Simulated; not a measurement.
Reactions of CH₈ClNSi₂, SMILES `C[SiH2][SiH](N)Cl`.

Computed with an electronic-structure code on PBE0-D4/def2-TZVP structures; ΔE is electronic, products minus reactants. CBS: MP2 limit from def2 TZ/QZ plus the TZ coupled-cluster correction, frozen cores. This one scheme is used for every species. Functionals use def2-TZVPP. For Br, Ga, Ge outer-core shells are correlated without core-valence functions, which leaves a few kJ/mol of doubt a bond. Scalar relativity is left out up to krypton. Each species was taken in one conformer, which may not be the lowest.

```tsv
reaction	ωB97M-V (kJ/mol)	PBE0-D4 (kJ/mol)
`C[SiH2][SiH](N)Cl` + `BC` → `BC[SiH](N)Cl` + `C[SiH3]`	-29	-16
`C[SiH2][SiH](N)Cl` + CH₄ → `C[SiH2][SiH](C)Cl` + NH₃	62	58
`C[SiH2][SiH](N)Cl` + `[OH][Ga]([Br])[O][SiH3]` → `C[O][Ga]([Br])[O][SiH3]` + `N[SiH]([SiH3])Cl`	102	102
`C[SiH2][SiH](N)Cl` → `N[SiH2]C[SiH2]Cl`	-2	12
`C[SiH2][SiH](N)Cl` + HCl → `N[SiH](Cl)Cl` + `C[SiH3]`	-110	-95
`C[SiH2][SiH](N)Cl` + `[F][GeH3]` → `N[SiH](Cl)[GeH2][F]` + `C[SiH3]`	-12	-8
`C[SiH2][SiH](N)Cl` + `C#C[SiH2]O` → `N[SiH](O)Cl` + `C#C[SiH2][SiH2]C`	-24	-24
`C[SiH2][SiH](N)Cl` + NH₃ → `N[SiH2][SiH](N)Cl` + CH₄	-48	-44
`C[SiH2][SiH](N)Cl` → `CN[SiH]([SiH3])Cl`	80	78
`C[SiH2][SiH](N)Cl` + `N[SiH3]` → `N[SiH](Cl)N[SiH3]` + `C[SiH3]`	-88	-71
```

(1) Give the CCSD(T)/CBS values in the same order. (Best estimate.)

Largest T1 diagnostic: 0.012, for `C#C[SiH2][SiH2]C`.

## Answers

(1) Computed: -25, 60, 102, 1, -104, -11, -23, -47, 79, -85 kJ/mol.

Wall times of runs on species here (2 to 14 atoms): PBE0-D4/def2-TZVPP single point (22 runs), 0.2 to 8.5 s each on 2 to 4 threads, plus one NVIDIA H100 GPU for 2 of the runs; PBE0-D4/def2-TZVP vibrational analysis (15 runs), 1.5 s to 6.6 min each on 2 to 4 threads, plus one NVIDIA H100 GPU for one of the runs. They ran on various AMD EPYC, Arm Neoverse and Intel Xeon processors (where recorded). Some hosts and some GPUs were shared, so the times are rough. The program was a development build.
